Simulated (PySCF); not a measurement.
Members of one family of related compounds. Theory: TDDFT B3LYP/def2-SVPD, vertical, gas phase, core orbitals frozen in the response in PySCF 2.14.0, density-fitted response routines. Geometries: PBE0-D3(BJ)/def2-SVP; one conformer of each isolated species. Triplets are in the Tamm–Dancoff approximation. 'Strongest' means the level of largest summed f among the lowest 10 singlets; it needn't be the same kind of state in each. Relativistic effects are left out although some hold elements past zinc.

Task: Rank by computed lowest singlet excitation energy, lowest first.
A. `C[C](=S)[GeH]1[CH2]CC[CH2]1`
B. `N[CH2][GeH]1[CH2]CC[CH2]1`
C. `N[C](=O)[GeH]1[CH2]CC[CH2]1`
D. `[C](C)(=O)[GeH]1[CH2]CC[CH2]1`
E. `[SiH3][S][GeH]1[CH2]CC[CH2]1`

Result: A (2.18 eV), D (3.54 eV), C (4.82 eV), B (5.34 eV), E (5.55 eV).

```json
{"SMILES": "C[C](=S)[GeH]1[CH2]CC[CH2]1", "S1 (eV)": "2.18", "f (S1)": "0.000", "strongest (eV)": "6.14", "α (au)": "123.9", "HOMO (eV)": "-5.97", "first f ≥ 0.01 (nm)": "279", "S1 mainly": "H→L (100%)"}
{"SMILES": "C[C](=O)[GeH]1[CH2]CC[CH2]1", "S1 (eV)": "3.54", "f (S1)": "0.001", "strongest (eV)": "7.00", "α (au)": "105.7", "HOMO (eV)": "-6.43", "first f ≥ 0.01 (nm)": "219", "S1 mainly": "H→L (98%)"}
{"SMILES": "N[C](=O)[GeH]1[CH2]CC[CH2]1", "S1 (eV)": "4.82", "f (S1)": "0.002", "strongest (eV)": "7.10", "α (au)": "102.1", "HOMO (eV)": "-6.62", "first f ≥ 0.01 (nm)": "210", "S1 mainly": "H→L (95%)"}
{"SMILES": "N[CH2][GeH]1[CH2]CC[CH2]1", "S1 (eV)": "5.34", "f (S1)": "0.006", "strongest (eV)": "6.94", "α (au)": "99.7", "HOMO (eV)": "-6.11", "first f ≥ 0.01 (nm)": "207", "S1 mainly": "H→L (83%)"}
{"SMILES": "[SiH3][S][GeH]1[CH2]CC[CH2]1", "S1 (eV)": "5.55", "f (S1)": "0.018", "strongest (eV)": "7.09", "α (au)": "127.0", "HOMO (eV)": "-6.81", "first f ≥ 0.01 (nm)": "223", "S1 mainly": "H→L (96%)"}
```

H and L stand for HOMO and LUMO.

Mean S1 by what the SMILES shows (count): single bonds only 5.45 eV (2); a double or triple bond but no aromatic ring 3.51 eV (3).

Timing: 5 timed runs behind this (TDDFT B3LYP/def2-SVPD; inputs of 19 to 20 atoms) needed 1.9 to 11 min of wall time each (median 9.4 min), on one thread of various AMD EPYC, Arm Neoverse and Intel Xeon processors. The hosts were shared with other jobs, which can slow a run.
